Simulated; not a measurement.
Reactions of GaH8NSi2, SMILES `[SiH3][N]([SiH3])[GaH2]`.

Calculated with an electronic-structure code (gas phase, PBE0-D4/def2-TZVP geometries, no zero-point term in ΔE). CCSD(T)/CBS adds triple-zeta CCSD(T) − MP2 to the extrapolated MP2 energy (def2 sets, frozen cores). This one scheme is used for every species. For Br, Ga outer-core shells are correlated without core-valence functions, which leaves a few kJ/mol of doubt a bond. Scalar relativity is left out up to krypton. One conformer a species, not always the lowest.

(1) Order these by ΔE at CCSD(T)/CBS, lowest first. (An estimate is asked.)
A. `[SiH3][N]([SiH3])[GaH2]` + NH₃ → `[NH2][GaH2]` + `[SiH3]N[SiH3]`
B. `[SiH3][N]([SiH3])[GaH2]` + `N=CO` → `O/C=[N]/[GaH2]` + `[SiH3]N[SiH3]`
C. `[SiH3][N]([SiH3])[GaH2]` + silanol → `[SiH3][O][GaH2]` + `[SiH3]N[SiH3]`
D. `[SiH3][N]([SiH3])[GaH2]` + HBr → `[GaH2][Br]` + `[SiH3]N[SiH3]`
E. `[SiH3][N]([SiH3])[GaH2]` + H₂S → `[SH][GaH2]` + `[SiH3]N[SiH3]`

Largest T1 diagnostic: 0.016, for `O/C=[N]/[GaH2]`.

Answers

(1) D (-16.9 kcal/mol), E (-8.4 kcal/mol), C (-4.0 kcal/mol), A (+3.3 kcal/mol), B (+7.4 kcal/mol).

Wall-clock times of runs on species here: PBE0-D4/def2-TZVP vibrational analysis (12 runs), 2.9 s to 2.8 min each. They ran on 2 to 4 threads of various AMD EPYC, Arm Neoverse and Intel Xeon processors (where recorded). Some shared hosts; development build.
